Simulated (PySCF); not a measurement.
**Telling isomers of C5H12Si apart by NMR**

[PySCF 2.14: coordinates at the GFN2-xTB level; GIAO PBE0/pcSseg-1 shieldings; relativity neglected; equivalent nuclei averaged; one conformer; gas phase]

References, each an isolated molecule treated in the same way: TMS for $^{1}$H (31.72 ppm), $^{13}$C (186.93 ppm). Where no couplings were computed, multiplicities follow the n + 1 count of equivalent neighbours, and m marks all less simple cases (inequivalent or close neighbours, rings, F or P nearby). Shifts are as computed. Against solution values, carbons near 30 ppm lie about +3 ppm off and those near 130 ppm about +5 ppm. Of 1309 compounds with measured shifts, 239 miss one by over three times the rms of a fit or turn the order of signals round; such compounds aren't used in these exercises.

(1) Tabulate the signals of `C/C=C(\C)C[SiH3]`, `CC(C)[C@H]1C[SiH2]1` and their relative energies.

(2) What is the quickest way to tell C/C=C(\C)C[SiH3] from CC(C)[C@H]1C[SiH2]1?

Results:

(1) 
| SMILES | carbon types | δC | δH | E rel. (kcal/mol) |
| --- | --- | --- | --- | --- |
| C/C=C(\C)C[SiH3] | 1×C 1×CH 1×CH2 2×CH3 | 143.4, 124.9, 26.0, 19.9, 15.7 | 5.68 (q, 1H), 3.83 (t, 3H), 1.80 (q, 2H), 1.73 (s, 3H), 1.65 (d, 3H) | 0.0 |
| CC(C)[C@H]1C[SiH2]1 | 2×CH 1×CH2 2×CH3 | 37.0, 28.1, 25.4, 21.8, 1.4 | 2.59 (m, 1H), 2.33 (m, 1H), 1.18 (d, 3H), 1.17 (d, 3H), 0.79 (m, 1H), 0.68 (m, 1H), 0.68 (m, 1H), 0.26 (m, 1H) | 8.2 |

Energies are electronic energies at PBE0/pcSseg-1 on these geometries, without zero-point or thermal terms, each for the one conformer computed, which needn't be the lowest.

(2) Both give the same number of carbon signals, but DEPT or the intensities differ. The first has a fully substituted alkene carbon (C) at 143.4 ppm, the second an sp3 CH at 37.0 ppm. In the proton spectra the most deshielded non-exchanging signals are 5.68 (q, 1H) and 2.59 (m, 1H).

Of two timed runs behind this (PBE0/pcSseg-1 NMR shielding; inputs of 18 atoms), the shorter needed 38 s of wall time and the longer 42 s, on one thread of Arm Neoverse N1. The hosts were shared, so the times are rough.
